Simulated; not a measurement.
Reaction R1 + R2 → P1, each structure at its B3LYP-D3(BJ)/def2-TZVP stationary point, reached from a drawn start (curvature not checked).
R1: H2O (SMILES O), charge 0, multiplicity 1.
P1, BGeH7O2 (SMILES B[O][GeH3].O) (charge 0, multiplicity 1):
| atom | x (Å) | y (Å) | z (Å) |
|---|---|---|---|
| O | 0.5145 | 0.2081 | 0.1389 |
| Ge | -1.2132 | 0.1884 | 0.7308 |
| H | -1.5228 | -1.2699 | 1.0684 |
| H | -2.0518 | 0.7303 | -0.4288 |
| H | -1.2549 | 1.1070 | 1.9622 |
| B | 1.5493 | 0.8869 | 0.6659 |
| H | 1.3998 | 1.5813 | 1.6335 |
| H | 2.6161 | 0.7750 | 0.1355 |
| O | -0.2301 | -1.6922 | -1.8283 |
| H | 0.3547 | -1.1002 | -1.3315 |
| H | -0.1614 | -1.4145 | -2.7467 |
R2, BGeH5O (SMILES B[O][GeH3]) (charge 0, multiplicity 1, Z-matrix in Å and degrees):
```
O
B 1 1.3438
H 2 1.1967 1 118.02
H 2 1.2040 3 121.04 1 180.00
Ge 1 1.8121 2 125.01 3 180.00
H 5 1.5316 1 104.52 2 180.00
H 5 1.5356 6 112.25 1 116.61
H 5 1.5356 6 112.25 7 126.78
```

P less R. No zero-point or thermal terms; no spin–orbit coupling. One arrangement of each flexible species, with no search for the lowest. No counterpoise correction.

Correlated levels freeze the cores. In cc and def2 sets filled d and f shells under p-block atoms count as core. CBS: X⁻³ extrapolation of the correlation energy, Hartree–Fock from the larger set.

The values were computed with an electronic-structure code. Each number belongs to the level named beside it.

**Question.** Predict the reaction energy from MP2/CBS(aug-cc-pVTZ, aug-cc-pVQZ) + ΔCCSD(T)/aug-cc-pVTZ.

**Answer.** -233 meV

**Question.** Estimate the reaction energy that MP2/aug-cc-pVTZ returns for this input.

**Answer.** -243 meV

**Question.** What is the computed reaction energy (BHLYP/def2-TZVPPD)?

**Answer.** -189 meV
